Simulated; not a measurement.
All-electron atom: Cn24+ in [Rn] 7s2 (not the ground configuration).

All-electron calculation, scalar-relativistic Kohn-Sham, PBE, spin-unpolarised, spherical densities, point nucleus. Program: a radial shooting solver on a logarithmic mesh with Libxc functionals.

Energy parts (eV):
part                       energy
total                 -1273920.07
kinetic                1723666.99
electron-nucleus      -3371053.44
Hartree                 391240.11
exchange-correlation    -17773.73

Orbitals (lengths in bohr, moments of r in powers of bohr; r(max) is where P^2 peaks):
orbital  occ.  eigenvalue (eV)    r(max)
1s          2        -194486.5  0.005187
2s          2        -40165.24   0.03401
2p          6        -30077.47   0.03186
3s          2        -11268.96   0.09875
3p          6        -8583.654    0.1080
3d         10        -7008.703   0.08952
4s          2        -3699.281    0.2189
4p          6        -2829.114    0.2462
4d         10        -2228.426    0.2487
4f         14        -1675.335    0.2089
5s          2        -1430.007    0.4326
5p          6        -1127.319    0.4935
5d         10        -894.8478    0.5340
6s          2        -684.3320    0.7916
6p          6        -567.6371    0.9060
6d          0        -470.7902     1.009
7s          2        -399.0884     1.330
7p          0        -344.7766     1.505

The highest occupied level is 7s at -399.09 eV. The configuration is held as typed, so some empty levels lie below it. Summed over all electrons, <r^2> = 18.69 bohr^2, which gives a Langevin (diamagnetic) susceptibility term of -14.8 x 10^-6 cm^3/mol.

Cost: the run behind this took 0.29 s (wall time) on one thread (processor not recorded).
